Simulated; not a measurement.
Two structures, one formula

The two ends of one reaction step of C2H10AlN, singlet (PBE0-D4/def2-TZVP).

A:

```xyz
14
angstrom
Al -1.2380 1.0890 0.7533
N 0.4037 0.1839 -0.0642
C 0.8464 -0.9507 0.7543
C 0.1555 -0.2066 -1.4568
H -1.4350 2.2970 -0.2857
H -2.2725 -0.1362 0.6640
H 1.1324 0.8925 -0.0536
H -0.6572 1.4587 2.2036
H 1.0535 -0.6053 1.7666
H 0.0388 -1.6826 0.7977
H 1.7385 -1.4245 0.3337
H -0.1301 0.6734 -2.0320
H -0.6735 -0.9152 -1.4754
H 1.0375 -0.6734 -1.9055
```

B:

Al1  (-1.335, 0.696, 0.584)
N2  (-0.151, -0.372, -0.194)
C3  (0.537, -1.440, 0.490)
C4  (0.253, -0.253, -1.573)
H5  (-2.012, 1.813, -0.312)
H6  (-1.679, 0.421, 2.106)
H7  (0.773, 2.254, 1.191)
H8  (0.337, 2.754, 1.539)
H9  (0.208, -1.509, 1.529)
H10  (0.349, -2.413, 0.013)
H11  (1.626, -1.287, 0.491)
H12  (-0.287, 0.560, -2.065)
H13  (0.053, -1.177, -2.134)
H14  (1.329, -0.046, -1.665)
(Å)

Computed with an electronic-structure code (basis: def2-TZVPP); correlated methods freeze the cores. B3LYP uses VWN-RPA correlation.

Which structure is lower at CCSD(T), and by how much? (Judge from chemistry; the value comes from the calculation.)

Computed: A, by 0.659 eV (electronic energy, against the other). By their contacts, A is C₂H₁₀AlN ([CH3][NH]([CH3])[AlH3]) and B is a complex of C₂H₈AlN ([CH3][N]([CH3])[AlH2]) + H₂.

All methods give the same order:

| method | E(B) − E(A) (eV) |
| --- | --- |
| SPW92 | 0.737 |
| PBE-D4 | 0.567 |
| BLYP-D4 | 0.470 |
| r2SCAN-D4 | 0.632 |
| B97M-V | 0.744 |
| PBE0-D4 | 0.682 |
| B3LYP-D4 | 0.574 |
| r2SCAN0-D4 | 0.704 |
| BHLYP-D4 | 0.696 |
| CAM-B3LYP-D4 | 0.654 |
| wB97X-V | 0.695 |
| wB97M-V | 0.648 |
| B2PLYP | 0.572 |
| PBE-QIDH | 0.703 |
| RPA on PBE | 0.640 |
| HF | 0.755 |
| MP2 | 0.584 |
| CCSD | 0.688 |
| CCSD(T) | 0.659 |

T1 diagnostic: at most 0.012.

Labels in which every atom is bracketed show which atoms are joined, not bond orders.

For scale, one of the runs: CCSD(T)/def2-TZVPP, 275 basis functions, launched by `dft run in.yaml --threads 4 --pin off --events-out ev --progress --plain --max-ram 9574MiB`. Hardware: 4 CPU threads of an Arm Neoverse V1, shared host. Wall time 3.2 min; peak host memory 7.4 GiB.
